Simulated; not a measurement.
Initial-state core-level shifts of the astatine ion At+ when its valence configuration changes from [Hg] 6p4. Method: scalar-relativistic Kohn-Sham, LDA (Slater exchange, Perdew-Wang correlation), spin-unpolarised, spherical densities, finite nucleus; Fermi nuclear charge, rms radius 5.5391 fm; computed with a radial shooting solver on a logarithmic mesh with Libxc functionals. Shifts are changes of the shell-averaged eigenvalues in eV (positive: less bound); the change of the density at the nucleus, which sets a Mossbauer isomer shift, is in e/bohr^3, on a base of 3.79e+06.

valence                          1s       2p       3d       4s  density at nucleus
[Xe] 4f13 5d10 6s2 6p5      -23.239  -24.793  -27.129  -23.323              +399.7
[Xe] 4f12.5 5d10 6s2 6p5.5  -35.138  -37.503  -41.031  -35.172              +604.9
[Xe] 4f14 5d10 6s1 6p5       -1.785   -1.754   -1.771   -1.775              -476.9
[Xe] 4f14 5d10 6s1.5 6p4.5   -0.900   -0.884   -0.893   -0.894              -235.4
[Xe] 4f14 5d9 6s2 6p5        -6.994   -7.251   -7.123   -6.906              +114.6
[Xe] 4f14 5d9.5 6s2 6p4.5    -3.487   -3.612   -3.550   -3.446               +57.0
[Xe] 4f14 5d9.5 6s1 6p5.5    -5.241   -5.337   -5.293   -5.191              -439.1

Timing: 8 timed runs behind this took 0.14 to 0.15 s of wall time each (median 0.14 s), on one thread (processor not recorded).
